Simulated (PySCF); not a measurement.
H₂S, charge +1, doublet, at a GFN2-xTB geometry (a state made from the parent by changing its charge; the spin is typed, not shown lowest); PySCF with M06L/def2-TZVP.

This input is right and runs as meant.

PySCF was given this input:
```python
from pyscf import gto, scf, dft

mol = gto.Mole()
mol.atom = '''
S 
H  1 1.363841
H  1 1.363841 2 93.404178
'''
mol.basis = 'def2-tzvp'
mol.charge = 1
mol.spin = 1
mol.verbose = 3
mol.build()

mf = dft.UKS(mol)
mf.xc = 'm06l'
mf.kernel()
```

It converges to -399.01800 Eh.

Edit:
```diff
 H  1 1.363841
-H  1 1.363841 2 93.404178
+H  1 1.363841 2 1.630210
 '''
```

### Question
What does the program do after this edit?

### Answer
The angle in row 3 of the Z-matrix is in radians. The run ends without an error, but with the wrong result: -386.85784 Eh against -399.01800 Eh for the correct input (12.16 Eh). Signs: nuclear repulsion 26.05 Eh in place of 12.68 Eh.

Edit:
```diff
 '''
-mol.basis = 'def2-tzvp'
+mol.basis = 'de2-tzvp'
 mol.charge = 1
```

### Question
What does the program do after this edit?

### Answer
The basis name is misspelt as de2-tzvp. The run stops with an error: `pyscf.lib.exceptions.BasisNotFoundError: de2-tzvp`.

Edit:
```diff
 mf = dft.UKS(mol)
-mf.xc = 'm06l'
+mf0 = mf
+mf = mf0.density_fit(auxbasis='def2-universal-jkfit')
+mf0.xc = 'm06l'
 mf.kernel()
```

### Question
Predict the outcome of the edited job.

### Answer
xc was set on the first object after density_fit() had made a second one. The run ends without an error, but with the wrong result: -397.62208 Eh against -399.01800 Eh for the correct input (876.0 kcal/mol). Signs: functional in use LDA,VWN in place of m06l; <S^2> 0.75 in place of 0.76.

Edit:
```diff
-mf = dft.UKS(mol)
+mf = dft.RKS(mol)
 mf.xc = 'm06l'
```

### Question
What happens when this is run?

### Answer
A restricted method was typed for an open shell. The run ends without an error, but with the result of another method (restricted open-shell): -399.01528 Eh against -399.01800 Eh for the correct input (1.71 kcal/mol). Signs: <S^2> 0.75 in place of 0.76.
